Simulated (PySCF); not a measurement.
**XPS shifts beside NMR shieldings**

C7H7F.
Bonds: C1–C2, C2–C3 (aromatic), C3–C4 (aromatic), C4–C5 (aromatic), C5–C6 (aromatic), C6–F7, C6–C8 (aromatic), C2–C8 (aromatic). Hydrogens: H9, H10, H11 on C1; H12 on C3; H13 on C4; H14 on C5; H15 on C8.

Binding energies: delta-SCF UKS SCAN, pcX-2 on the ionised atom, pcseg-1 elsewhere, spin-free X2C in PySCF 2.14.0. Shieldings: GIAO PBE0/pcSseg-1, non-relativistic, same geometry.

| atom | C 1s (eV) |
| --- | --- |
| C1 | 290.90 |
| C2 | 290.63 |
| C3 | 290.15 |
| C4 | 290.47 |
| C5 | 290.31 |
| C6 | 292.55 |
| C8 | 290.29 |

Question: What are the absolute isotropic shieldings of these atoms?

Answer: 
```
atom                  environment  C 1s (eV)  isotropic shielding (ppm)
  C3           aromatic CH carbon     290.15                       55.2
  C8           aromatic CH carbon     290.29                       63.3
  C5           aromatic CH carbon     290.31                       66.8
  C4           aromatic CH carbon     290.47                       49.2
  C2  substituted aromatic carbon     290.63                       38.6
  C1         benzylic-type carbon     290.90                      161.1
  C6          aromatic C–F carbon     292.55                       13.8
```

Question: Among the listed atoms, is the one with the highest binding energy also the least shielded?

Answer: Yes: C6 has both (292.55 eV, 13.8 ppm).

Over these 7 sites the two quantities correlate at r = -0.28. By binding energy: C3 < C8 ≈ C5 < C4 < C2 < C1 < C6. By shielding: C6 < C2 < C4 < C3 < C8 < C5 < C1.

The unrestricted hole states depart most from a pure doublet (⟨S²⟩ = 0.75; over 0.85 named) for C 1s of C6 (0.85), which makes this value less certain. Geometry: PBE0-D3(BJ)/def2-SVP; no solvent, vibrations or thermal averaging.

Of two timed runs behind this (inputs of 15 atoms), the shorter took 19 s of wall time and the longer 1.9 min, on one thread (processor not recorded). Of these: PBE0/pcSseg-1 NMR shielding, 19 s.
